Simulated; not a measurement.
The numbers below are computed, except where a source is named.
The radium ion Ra57+, configuration [Ar] 3d10 4s2 4p1.

Code: a radial shooting solver on a logarithmic mesh with Libxc functionals. Model: Dirac Kohn-Sham, PBE, spin-unpolarised, spherical densities, point nucleus; open shells are shared between the two j in proportion to 2j + 1.

Energy parts (eV):
| part | energy |
|---|---|
| total | -609887.19 |
| kinetic | 743994.01 |
| electron-nucleus | -1448369.11 |
| Hartree | 102960.41 |
| exchange-correlation | -8472.50 |

Orbitals (lengths in bohr, moments of r in powers of bohr; <r^-3> diverges for s and p1/2; r(90%) holds 90 % of the orbital's charge):
orbital      occ.  eigenvalue (eV)  <r^-3>       <r^4>  r(90%)      <r>  small-component weight
1s1/2           2        -107383.8       -   2.467e-07  0.0268  0.01455                1.15e-01
2s1/2           2        -22397.85       -  0.00003393  0.0951  0.06029                2.70e-02
2p1/2           2        -21700.41       -  0.00001964  0.0827  0.04910                2.71e-02
2p3/2           4        -18609.76   30240  0.00003457  0.0954  0.05873                2.33e-02
3s1/2           2        -7867.384       -    0.001123   0.227   0.1543                9.53e-03
3p1/2           2        -7561.618       -   0.0009514   0.219   0.1451                9.45e-03
3p3/2           4        -6827.188    7729    0.001402   0.241   0.1613                8.41e-03
3d3/2           4        -6354.203    1373   0.0008722   0.215   0.1390                8.24e-03
3d5/2           6        -6199.282    1085   0.0009755   0.221   0.1439                7.97e-03
4s1/2           2        -3870.574       -     0.01532   0.432   0.3053                4.37e-03
4p1/2    0.333333        -3736.771       -     0.01474   0.429   0.2999                4.30e-03
4p3/2    0.666667        -3481.768    2783     0.01952   0.460   0.3227                3.96e-03
4d3/2           0        -3281.380   495.9     0.01710   0.448   0.3076                3.81e-03
4d5/2           0        -3226.894   387.0     0.01840   0.456   0.3138                3.73e-03
5s1/2           0        -2301.776       -      0.1127   0.706   0.5089                2.51e-03

The highest occupied level is 4p3/2 at -3481.8 eV. Summed over all electrons, <r^2> = 0.8141 bohr^2, which gives a Langevin (diamagnetic) susceptibility term of -0.645 x 10^-6 cm^3/mol. For comparison, the ionisation energy in NIST's Atomic Spectra Database is 3762 eV (theoretical). In exact Kohn-Sham theory the highest level is minus the ionisation energy, but local and semilocal functionals leave it too shallow, through self-interaction and a potential that decays too fast; potentials with the right tail come closer. The density falls to 0.001 e/bohr^3 at r = 0.77 bohr.

Beside tabulated values, note that spin-unpolarised runs miss the spin-polarisation part of the exchange energy of open shells.

The run behind this took 0.12 s of wall time on one thread (processor not recorded).
